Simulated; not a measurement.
Question: Cf+, configuration [Rn] 5f10 7s1. Method: scalar-relativistic Kohn-Sham, HCTH/407, spin-unpolarised, spherical densities, finite nucleus; Fermi nuclear charge, rms radius 5.84 fm (estimated from 0.836 A^(1/3) + 0.57 fm); computed with a radial shooting solver on a logarithmic mesh with Libxc functionals. Some entries of the table are withheld. Estimate them.

orbital  occ.  eigenvalue (eV)  <1/r> (bohr^-1)  <r> (bohr)
1s          2        -135456.7            137.9     0.01240
2s          2        -25984.46            32.57     0.05200
2p          6        -21092.57            26.21     0.04935
3s          2        -6700.354            11.93      0.1343
3p          6        -5361.538            10.17      0.1400
3d         10        -4309.064            9.361         (1)
4s          2        -1774.116            5.233      0.2888
4p          6        -1337.431            4.524      0.3138
4d         10        -936.5135            4.085      0.3243
4f         14        -525.5197              (2)      0.3150
5s          2        -409.3308            2.412      0.5888
5p          6              (3)              (4)      0.6662
5d         10        -134.1423            1.725      0.7716
6s          2         -63.2179            1.019       1.300
6p          6         -31.1165           0.7842       1.646
5f         10         -11.3072            1.147       1.177
7s          1          -9.2998           0.3412       3.658
6d          0          -6.4650           0.4206       3.085
7p          0          -5.3461           0.2391       5.067

Answer: 
(1) 3d <r> (bohr): 0.1278
(2) 4f <1/r> (bohr^-1): 3.748
(3) 5p eigenvalue (eV): -270.0312
(4) 5p <1/r> (bohr^-1): 2.058

Run time: the run behind this took 0.21 s (wall time) on one thread (processor not recorded).
